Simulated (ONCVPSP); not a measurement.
**Pseudopotential generation for Ba: ONCV, PBE, fully relativistic.**

ONCVPSP 4.0.1 input, shortened (lines: element, Z, core and valence counts, functional; n l f; lmax; l rc ep ncon nbas qcut; lloc lpopt rc5 dvloc0; l nproj debl; icmod fcfact rcfact), PBE, fully relativistic:

```
  Ba 56.00   11    1        4      upf
    1    0    2.00
    2    0    2.00
    2    1    6.00
    3    0    2.00
    3    1    6.00
    3    2   10.00
    4    0    2.00
    4    1    6.00
    4    2   10.00
    5    0    2.00
    5    1    6.00
    6    0    2.00
    2
    0    4.00    0.00    5   10    2.10
    1    3.55    0.36    3    6    2.40
    2    3.15    0.03    4    9    3.30
    4    1    2.50    0.00
    0    2    1.60
    1    1    1.10
    2    2    0.60
    3    4.50    1.10
```

Open shells are filled in proportion to 2j + 1.

Task: Does this generation succeed?

Result: No. ONCVPSP 4.0.1 stopped with "ERROR pspot: first pseudo wave function has node, program will stop": the optimised pseudo-wave of the first projector has a node, so the radial equation cannot be inverted for a potential. It happened in the s channel.

Time and hardware: the ONCVPSP run behind this lasted 0.61 s of wall time on one thread (processor not recorded).
